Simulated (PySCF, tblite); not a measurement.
Isomers of [C5H5F3O]+ (charge +1 and doublet state), one GFN2-xTB conformer each. Single-point energies are computed at B3LYP/pcH-1 (PySCF, gas phase, no added dispersion term), electronic only. GFN2-xTB treats the open shell by occupation alone, and not every SCF solution was tested for stability.

| SMILES | GFN2-xTB relative energy (kcal/mol) |
| --- | --- |
| [CH2+][C]=C[C@@H](F)OC(F)F | 14.7 |
| [CH2+][CH]O/C(F)=C\C(F)F | 0.0 |

Conformers: `[CH2+:1][C:2]=[CH:3][C@@H:4]([F:5])[O:6][CH:7]([F:8])[F:9]` (charge +1 and doublet state) with C2–C3–C4–F5 158°, C3–C4–O6–C7 101°, C4–O6–C7–F8 -75°; `[CH2+:1][CH:2][O:3]/[C:4]([F:5])=[CH:6]\[CH:7]([F:8])[F:9]` (charge +1 and doublet state) with H–C1–C2–O3 0° and 180°, C1–C2–O3–C4 -2°, C2–O3–C4–F5 -3°, C4–C6–C7–F8 -140°.

Problem. What does B3LYP/pcH-1 give for the same structures?

Solution. 
```
                    SMILES  B3LYP/pcH-1 E (Eh)  B3LYP/pcH-1 (kcal/mol)  GFN2-xTB (kcal/mol)  point group
  [CH2+][CH]O/C(F)=C\C(F)F          -567.93031                     0.0                  0.0           C1
[CH2+][C]=C[C@@H](F)OC(F)F          -567.90495                    15.9                 14.7           C1
```

Both levels put the same isomer lowest. 

Problem. What happens when harmonic zero-point energies from GFN2-xTB frequencies are added?

Solution. 
```csv
SMILES,ZPE (kcal/mol),electronic (kcal/mol),with ZPE (kcal/mol)
[CH2+][CH]O/C(F)=C\C(F)F,55.5,0.0,0.0
[CH2+][C]=C[C@@H](F)OC(F)F,54.3,15.9,14.7
```

The zero-point energies span 1.2 kcal/mol. The order is unchanged.

Wall times with 14 atoms in the input: PySCF (2 runs), 62 to 78 s each. They ran on one thread of Arm Neoverse V1 or Arm Neoverse V2. The times give a sense of scale. The hosts were shared, so the times are rough.
